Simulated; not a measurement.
cis-[Cr(CN)2(en)2]+ (C₆H₁₆CrN₆⁺), relaxed as a doublet with UKS r2SCAN-D4/def2-SVP, starting from the r2SCAN-D4/def2-SVP geometry of the charge +1 quartet. Force threshold 0.03 eV/Å.

The charge 1 doublet is spin-contaminated (final ⟨S²⟩ up to 1.76, 0.75 for a pure state). The name describes the quartet; other states may take another shape. At r2SCAN-D4/def2-SVP a quartet of charge 1 lies 1.13 eV below the doublet, each at its own geometry.

Start:

```xyz
29

Cr   -0.472    0.092    0.402
C    -2.450    0.181    0.142
N    -3.577    0.245   -0.174
C    -0.509    0.393    2.376
N    -0.371    0.520    3.532
N    -0.365    0.073   -1.763
C    -0.684    1.455   -2.219
C     0.040    2.444   -1.325
N    -0.325    2.155    0.081
H     0.527   -0.227   -2.168
H    -1.072   -0.569   -2.132
H    -0.415    1.609   -3.276
H    -1.773    1.584   -2.124
H     1.134    2.330   -1.424
H    -0.205    3.480   -1.611
H    -1.272    2.493    0.288
H     0.287    2.638    0.745
N    -0.597   -1.977    0.703
C     0.747   -2.597    0.656
C     1.730   -1.658    1.329
N     1.637   -0.320    0.681
H    -1.000   -2.052    1.645
H    -1.263   -2.449    0.085
H     0.762   -3.588    1.138
H     1.016   -2.747   -0.404
H     1.462   -1.524    2.389
H     2.754   -2.063    1.287
H     2.216   -0.305   -0.165
H     2.040    0.382    1.309
```

Estimate the energy that the relaxation releases and the steps that it takes.

0.2 kcal/mol, in 3 steps; 28 s on 2 threads of AMD EPYC 7R13 on a shared host and a share (18 GiB) of an NVIDIA H100 80GB HBM3. No frequencies were taken in this run, so the end may be a saddle point.

Does the start keep its bonding and symmetry?

By distances, no bond broke or formed. The bond that changes most is Cr1–C4, from 2.00 to 1.97 Å (atoms count from 1). Point group C2 at the start, C2 at the end, both within 0.05 Å.

Predict the relaxed structure.


```xyz
29

Cr   -0.4844    0.0940    0.4120
C    -2.4358    0.1748    0.1436
N    -3.5660    0.2282   -0.1667
C    -0.5076    0.3963    2.3599
N    -0.3731    0.5359    3.5171
N    -0.3539    0.0702   -1.7479
C    -0.6742    1.4491   -2.2133
C     0.0405    2.4425   -1.3172
N    -0.3289    2.1522    0.0876
H     0.5434   -0.2266   -2.1443
H    -1.0543   -0.5759   -2.1242
H    -0.3968    1.6000   -3.2690
H    -1.7648    1.5749   -2.1267
H     1.1345    2.3330   -1.4114
H    -0.2087    3.4774   -1.6043
H    -1.2746    2.4958    0.2931
H     0.2835    2.6339    0.7523
N    -0.6036   -1.9712    0.7055
C     0.7395   -2.5939    0.6538
C     1.7271   -1.6534    1.3177
N     1.6249   -0.3169    0.6668
H    -1.0060   -2.0532    1.6467
H    -1.2686   -2.4427    0.0856
H     0.7550   -3.5834    1.1398
H     1.0031   -2.7479   -0.4067
H     1.4678   -1.5171    2.3793
H     2.7513   -2.0568    1.2665
H     2.1948   -0.3049   -0.1849
H     2.0358    0.3855    1.2892
```
Bond lengths: 6 × C–N 1.17 to 1.49 Å; 4 × Cr–N 2.09 to 2.16 Å; 2 × C–C 1.52 Å; 2 × C–Cr 1.97 Å; 8 × C–H 1.10 Å; 8 × H–N 1.02 to 1.03 Å.
